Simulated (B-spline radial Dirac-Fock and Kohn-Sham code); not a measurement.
# Muonic X-ray lines of ²⁵¹Cf

Nucleus: ²⁵¹Cf, Gaussian distribution, rms radius 5.8435 fm (empirical formula).

These are calculated numbers from an atomic code on a B-spline grid; the model is the Dirac equation of a negative muon with reduced mass in the field of a spherical finite nucleus, with the Uehling potential to all orders; nuclear polarisation, deformation, hyperfine structure, self-energy, higher-order vacuum polarisation, relativistic recoil and electron screening are left out. For strongly deformed nuclei the low levels mix with nuclear rotations, which this model lacks.

```
    transition  energy (keV)  point nucleus, no QED (keV)
 2p3/2 → 1s1/2          7247                        24810
 2p1/2 → 1s1/2          6964                        23520
 3p3/2 → 1s1/2         10710                        28650
 3d5/2 → 2p3/2          3348                         3938
 3d3/2 → 2p1/2          3548                         5134
 4f7/2 → 3d5/2          1342                         1343
 4f5/2 → 3d3/2          1406                         1418
 5g9/2 → 4f7/2         619.1                        615.8
6h11/2 → 5g9/2         334.4                        333.0
```

The 2p fine-structure splitting is 282.9 keV, and 2s lies 1748 keV above 2p1/2.
